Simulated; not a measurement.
Total energies of NiI2(NCMe)2 (C₄H₆I₂N₂Ni) from the program at B97M-V/def2-TZVP, gas phase (1 Eh = 27.2114 eV = 2625.5 kJ/mol). The reference geometry is relaxed at r2SCAN-D4/def2-SVP.

```
                 state                       geometry  energy (Eh)
      charge 0 triplet                      reference  -2369.14963
      charge 1 quartet                      reference  -2368.88542
     charge -1 doublet                      reference  -2369.19536
      charge 0 singlet  relaxed at r2SCAN-D4/def2-SVP  -2369.14569
free Ni atom (triplet)                              –  -1507.95507
 free I atom (doublet)                              –   -297.66484
 free N atom (quartet)                              –    -54.59822
 free C atom (triplet)                              –    -37.85881
 free H atom (doublet)                              –     -0.50030
```

In the def2 sets I takes a core potential; there is no spin–orbit coupling.

Other spin states of the ions weren't run at this level and may lie lower.

Task: Work out the vertical ionisation energy to the quartet.

Result: E(charge 1 quartet) − E(charge 0 triplet) = -2368.88542 − (-2369.14963) = 0.26421 Eh = 7.19 eV. For comparison, −ε of the highest occupied level of the spin that leaves is 5.03 eV at this level, 2.16 eV less.

Task: Work out the vertical electron affinity, to the doublet.

Result: E(charge 0 triplet) − E(charge -1 doublet) = -2369.14963 − (-2369.19536) = 0.04573 Eh = 1.24 eV. The basis lacks diffuse functions, which makes affinities too small.

Task: Give the fundamental gap IE − EA, the Mulliken electronegativity (IE + EA)/2 and the hardness (IE − EA)/2.

Result: From the values in Eh: IE − EA = 0.26421 − 0.04573 = 0.21848 Eh = 5.95 eV; (IE + EA)/2 = 4.22 eV; (IE − EA)/2 = 2.97 eV.

Task: Which of the charge 0 states is lowest, and how far above it are the others?

Result: The triplet, but by less than the method's error, so the order isn't settled. singlet: -2369.14569 − (-2369.14963) = 0.00394 Eh = 10.3 kJ/mol.

Task: What is the binding energy per atom against free atoms?

Result: Atoms: 1 × (-1507.95507) + 2 × (-297.66484) + 2 × (-54.59822) + 4 × (-37.85881) + 6 × (-0.50030) = -2366.91823 Eh. Binding: -2366.91823 − (-2369.14963) = 2.23140 Eh = 60.72 eV, or 4.05 eV for each of 15 atoms (no zero-point energy, no counterpoise term).

At B97M-V/def2-TZVP the highest occupied level of the charge -1 doublet lies above zero (up to 0.85 eV). By energy differences its removal costs 1.24 eV (vertical, to the charge 0 triplet, at B97M-V/def2-TZVP); self-interaction error and the lack of diffuse functions both raise the level. A triplet lies near this restricted singlet, and broken spin symmetry wasn't tried.

Time and hardware: 4 timed runs behind this (B97M-V/def2-TZVP single point; inputs of 15 atoms) took 7.5 to 22 s of wall time each, on one NVIDIA H100 GPU, with 2 threads of AMD EPYC 7R13. Launch command: `dft run in.yaml --threads 2 --pin off --events-out ev --progress --plain --max-ram 32768MiB --backend cuda --devices 0, --max-vram 18GiB`. The hosts and some GPUs were shared with other jobs. The program was a development build.
